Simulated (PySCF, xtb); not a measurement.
C2H7NSn, SMILES C[N](C)[SnH] (connectivity only; charge and spin as stated), neutral, multiplicity 1.

GFN2-xTB (xtb) at its own geometry gives an orbital gap of 2.72 eV and a dipole moment of 2.55 D.

Geometry optimised at B3LYP-D3(BJ)/def2-SVP. The structure was generated by enumeration; whether it is a known compound was not checked. The def2 effective core potentials stand for the cores of Sn; spin–orbit coupling is left out.

Problem. What does ωB97X/def2-TZVP (PySCF) give? (The exact figures need the calculation; the answer reports its results.)

Solution. gap 8.33 eV (levels -8.59 and -0.27 eV), dipole 0.71 D.
